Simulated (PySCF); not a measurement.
## Correlation energy of Br⁻ (bromine, charge -1)

[Kr], closed-shell 1S. Computed with PySCF 2.14 in x2c-TZVPPall with one added diffuse shell each of s, p, d type (7s6p5d1f, 57 functions), with the spin-free X2C one-electron Hamiltonian (Gaussian nucleus). Frozen: [Ne]; 26 electrons correlated.

```
  level  correlation energy (mhartree)
   CCSD                        -356.54
    (T)                         -11.28
CCSD(T)                        -367.82
```

Diagnostics: T1 = 0.0047, D1 = 0.0102, largest double amplitude 0.032.

Is a single reference adequate?

Yes, within this model without spin-orbit coupling: T1 lies below 0.03 and no double amplitude reaches 0.07.

This basis was not built for core-valence correlation, so the inner-shell part is incomplete.
